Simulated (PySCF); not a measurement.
C8H11P.
Bonds: C1–C2 (double), C2–C3, C3–C4 (double), C4–P5, P5–C6, C6–C7, C6–C8 (double), C8–C9, C3–C8. Hydrogens: H10, H11 on C1; H12 on C2; H13 on C4; H14 on P5; H15, H16, H17 on C7; H18, H19, H20 on C9.

The same species was optimised twice, with GFN2-xTB and with PBE0-D3(BJ)/def2-SVP (PySCF), and the same property calculations (PySCF, gas phase) were run on both structures.

```csv
coordinate,GFN2-xTB,PBE0-D3(BJ)/def2-SVP,change
C2–C3 (Å),1.453,1.467,+0.014
C3–C8 (Å),1.459,1.472,+0.013
C6–C8 (Å),1.352,1.364,+0.012
C1=C2 (Å),1.328,1.339,+0.011
C3–C4 (Å),1.357,1.365,+0.008
P5–C6 (Å),1.816,1.812,-0.004
C8–C9 (Å),1.495,1.497,+0.002
C4–P5 (Å),1.793,1.792,-0.001
C6–C7 (Å),1.496,1.497,+0.001
C4–P5–C6 (°),89.3,91.1,+1.8
C3–C4–P5 (°),111.9,110.4,-1.5
P5–C6–C8 (°),111.1,109.8,-1.3
P5–C6–C7 (°),121.9,123.1,+1.2
C4–C3–C8 (°),113.2,113.7,+0.5
C1–C2–C3 (°),125.0,125.5,+0.5
C2–C3–C8 (°),121.9,121.7,-0.2
C2–C3–C4 (°),124.9,124.6,-0.3
C1–C2–C3–C4 (°),-21,-28,-7
```

Rotational constants: A = 2183, B = 1119, C = 753.5 MHz (GFN2-xTB) against A = 2165, B = 1106, C = 749.4 MHz (PBE0-D3(BJ)/def2-SVP). Point groups within 0.08 Å: C1 and C1.

On the GFN2-xTB structure: HOMO (eV) -6.11 [PBE0/pcSseg-1]; LUMO (eV) -1.32 [PBE0/pcSseg-1]; dipole (D) 1.27 [PBE0/pcSseg-1]; GIAO shielding of C1 (ppm) 64.5 [PBE0/pcSseg-1]; GIAO shielding of C2 (ppm) 48.2 [PBE0/pcSseg-1]; GIAO shielding of C3 (ppm) 27.4 [PBE0/pcSseg-1]; GIAO shielding of C4 (ppm) 58.2 [PBE0/pcSseg-1]; GIAO shielding of P5 (ppm) 380.1 [PBE0/pcSseg-1]; GIAO shielding of C6 (ppm) 39.3 [PBE0/pcSseg-1]; GIAO shielding of C7 (ppm) 170.3 [PBE0/pcSseg-1]; GIAO shielding of C8 (ppm) 36.5 [PBE0/pcSseg-1].

Q: What do these properties become on the PBE0-D3(BJ)/def2-SVP structure?

A: 
| property | level | on GFN2-xTB | on PBE0-D3(BJ)/def2-SVP | change |
| --- | --- | --- | --- | --- |
| HOMO (eV) | PBE0/pcSseg-1 | -6.11 | -6.17 | -0.06 |
| LUMO (eV) | PBE0/pcSseg-1 | -1.32 | -1.30 | +0.02 |
| dipole (D) | PBE0/pcSseg-1 | 1.27 | 1.22 | -0.05 |
| energy, GFN2-xTB geometry as zero (kcal/mol) | PBE0/pcSseg-1 | 0.0 | -1.5 | -1.5 |
| GIAO shielding of C1 (ppm) | PBE0/pcSseg-1 | 64.5 | 60.9 | -3.6 |
| GIAO shielding of C2 (ppm) | PBE0/pcSseg-1 | 48.2 | 43.5 | -4.7 |
| GIAO shielding of C3 (ppm) | PBE0/pcSseg-1 | 27.4 | 25.4 | -2.0 |
| GIAO shielding of C4 (ppm) | PBE0/pcSseg-1 | 58.2 | 56.6 | -1.6 |
| GIAO shielding of P5 (ppm) | PBE0/pcSseg-1 | 380.1 | 362.8 | -17.3 |
| GIAO shielding of C6 (ppm) | PBE0/pcSseg-1 | 39.3 | 39.6 | +0.3 |
| GIAO shielding of C7 (ppm) | PBE0/pcSseg-1 | 170.3 | 169.2 | -1.1 |
| GIAO shielding of C8 (ppm) | PBE0/pcSseg-1 | 36.5 | 34.8 | -1.7 |

The heavy atoms differ by 0.056 Å rms after alignment. Among bonds between heavy atoms C2–C3 and C3–C8 change most and about equally (+0.013 to +0.014 Å). Changes are differences of the printed values. Neither structure is proved a minimum here.

The values belong to the conformer `[CH2:1]=[CH:2][c:3]1[cH:4][pH:5][c:6]([CH3:7])[c:8]1[CH3:9]`: C1–C2–C3–C4 -28°.

Wall-clock times with 20 atoms in the input: PBE0/pcSseg-1 NMR shielding (2 runs), 63 to 67 s each; PBE0-D3(BJ)/def2-SVP geometry optimisation, 2.9 min. They ran on one thread of Arm Neoverse V1 or Intel Xeon Platinum 8259CL. Each time covers all that its run computed. The hosts were shared with other jobs, which can slow a run.
